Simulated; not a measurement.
Pa, configuration [Rn] 5f(up 1.25, down 0.75) 6d(up 0.5, down 0.5) 7s2 (fractional occupations, a model configuration). Calculated with a radial shooting solver on a logarithmic mesh with Libxc functionals: scalar-relativistic Kohn-Sham, PBEsol, spin-polarised, spherical densities, finite nucleus; Fermi nuclear charge, rms radius 5.6995 fm.

Unscreened Slater integrals over Kohn-Sham orbitals (cm^-1). They are taken over the spin-up orbitals.

F0(6d,6d): 60435
F2(6d,6d): 30664
F4(6d,6d): 19951
F0(6d,5f): 75359
F2(6d,5f): 25545
F4(6d,5f): 14009
G1(6d,5f): 18867
G3(6d,5f): 12902
G5(6d,5f): 9392.3
F0(6d,7s): 52547
G2(6d,7s): 21166
F0(5f,5f): 126760
F2(5f,5f): 60815
F4(5f,5f): 38940
F6(5f,5f): 28311
F0(5f,7s): 60186
G3(5f,7s): 5040.1
F0(7s,7s): 48169

Derived for the open shells (J is the average intra-shell exchange parameter used in DFT+U). 5f: F4/F2 = 0.640, F6/F2 = 0.466, J = (286 F2 + 195 F4 + 250 F6)/6435 = 4983 cm^-1. 6d: Racah B = F2/49 - 5 F4/441 = 399.6 cm^-1, C = 35 F4/441 = 1583 cm^-1, C/B = 3.96, F4/F2 = 0.651, J = (F2 + F4)/14 = 3615 cm^-1.

Cost: the run behind this took 0.46 s of wall time on one thread (processor not recorded).
